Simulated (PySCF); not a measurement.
fluoronium with 1 HF (F₂H₃), SMILES F.[FH2+] (of its parts, which are bonded in the computed structure), charge +1, multiplicity 1.

Geometry: PBE-D3(BJ)/def2-TZVP.

Level of theory: PBE-D3(BJ)/def2-TZVP in PySCF 2.14.0.

Frequencies are harmonic and unscaled.

```
mode  ν (cm⁻¹)  IR (km/mol)  moving atoms (share of kinetic energy)
----  --------  -----------  --------------------------------------
1          104        502.8                                  H 95 %
2          451        189.0                                  H 97 %
3          561          0.0                                  F 95 %
4          769          0.0                          H 88 %, F 12 %
5          889        128.2                                  H 98 %
6         1415        479.1                                  H 97 %
7         1767       2909.9                                  H 96 %
8         3629        678.7                                  H 95 %
9         3639          0.0                                  H 95 %
```
